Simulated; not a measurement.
A set of 12 reactions (isomerisation), with CCSD(T)/CBS values in kJ/mol:

```json
{"reaction": "`O[SiH]1CN=C1F` → `OC(F)=C=N[SiH3]`", "ΔE": "213.2"}
{"reaction": "`BC(O)CO` → `OBCCO`", "ΔE": "-220.8"}
{"reaction": "`[SiH3]NC[SiH2]Cl` → `[SiH3]CN[SiH2]Cl`", "ΔE": "-14.3"}
{"reaction": "`NC1OCO1` → `NCOC=O`", "ΔE": "-110.5"}
{"reaction": "`OC(Cl)O[SiH3]` → `CO[SiH](O)Cl`", "ΔE": "-321.8"}
{"reaction": "`CO[SiH2][SiH2]O` → `C[SiH2][SiH](O)O`", "ΔE": "-122.9"}
{"reaction": "`CC(Cl)[SiH2]O` → `CO[SiH](C)Cl`", "ΔE": "-126.4"}
{"reaction": "`[SiH3][SiH2]C[SeH]` → `C[SiH2][SiH2][SeH]`", "ΔE": "-110.9"}
{"reaction": "`BCCCO` → `CC(C)BO`", "ΔE": "-225.9"}
{"reaction": "`O[CH](O)[GaH2]` → `O[CH2][GaH][OH]`", "ΔE": "-127.1"}
{"reaction": "`ClC1=CCC1` → `C=CC(=C)Cl`", "ΔE": "-36.7"}
{"reaction": "`BC(O)CO` → `BOCCO`", "ΔE": "-134.8"}
```

Gas-phase electronic energies from the program, PBE0-D4/def2-TZVP geometries. CCSD(T)/CBS adds triple-zeta CCSD(T) − MP2 to the extrapolated MP2 energy (def2 sets, frozen cores). Functionals use def2-TZVPP. B3LYP here is the variant with VWN-RPA as its local correlation; programs differ in this. For Ga, Se outer-core shells are correlated without core-valence functions, which leaves a few kJ/mol of doubt a bond. Scalar relativity is left out up to krypton. Each species was taken in one conformer, which may not be the lowest. Close contacts that the SMILES don't draw, and that count in the energies: O···B 1.68 Å in `BC(O)CO`.

**Question.** Give the mean, mean absolute and largest difference (level minus CCSD(T)/CBS, kJ/mol) for: PBE-D4, B3LYP-D4, ωB97X-V, ωB97M-V, PBE, PBE0, B3LYP, MP2/def2-TZVPP, SCS-MP2/def2-TZVPP, CCSD/def2-TZVPP, HF/def2-QZVPP, MP2/def2-QZVPP, SCS-MP2/def2-QZVPP, CCSD/CBS(def2). (Best estimate.)

**Answer.** The program gave:
| level | mean | mean absolute | largest |
| --- | --- | --- | --- |
| PBE-D4 | 4.1 | 9.0 | 26.1 |
| B3LYP-D4 | -3.8 | 8.3 | -33.1 |
| ωB97X-V | 4.8 | 6.6 | 15.5 |
| ωB97M-V | 2.1 | 4.0 | 10.0 |
| PBE | 3.5 | 9.3 | -27.5 |
| PBE0 | 3.6 | 7.1 | 16.9 |
| B3LYP | -4.8 | 9.7 | -37.3 |
| MP2/def2-TZVPP | -0.2 | 3.9 | 10.4 |
| SCS-MP2/def2-TZVPP | 0.1 | 2.8 | 5.5 |
| CCSD/def2-TZVPP | 0.2 | 3.2 | -7.4 |
| HF/def2-QZVPP | -8.7 | 15.4 | -38.7 |
| MP2/def2-QZVPP | -1.0 | 4.8 | 10.1 |
| SCS-MP2/def2-QZVPP | -0.8 | 2.7 | 5.0 |
| CCSD/CBS(def2) | -0.9 | 2.3 | -5.0 |

The largest T1 diagnostic in the set is 0.015, for `NCOC=O` (customary mark 0.02).

CCSD(T)/CBS is a level of theory with its own doubt, and the functionals carry their triple-zeta basis error, so these figures describe this set and don't rank the functionals.

Wall times of runs on species here (9 to 14 atoms): PBE-D4/def2-TZVPP single point (23 runs), 1.2 to 3.8 s each on 2 to 4 threads; B3LYP-D4/def2-TZVPP single point (23 runs), 2.1 to 8 s each on 2 to 4 threads; B97M-V/def2-TZVPP single point (15 runs), 3.4 to 14 s each on 4 threads; wB97M-V/def2-TZVPP single point (23 runs), 4.5 to 19 s each on 2 to 4 threads; PBE0-D4/def2-TZVP relaxation (23 runs), 13 s to 2.1 min each on 2 to 4 threads, plus one NVIDIA H100 GPU for one of the runs; PBE0-D4/def2-TZVP vibrational analysis (15 runs), 77 s to 4.1 min each on 4 threads. They ran on various AMD EPYC, Arm Neoverse and Intel Xeon processors (where recorded). Some hosts and some GPUs were shared, and the program was a development build.
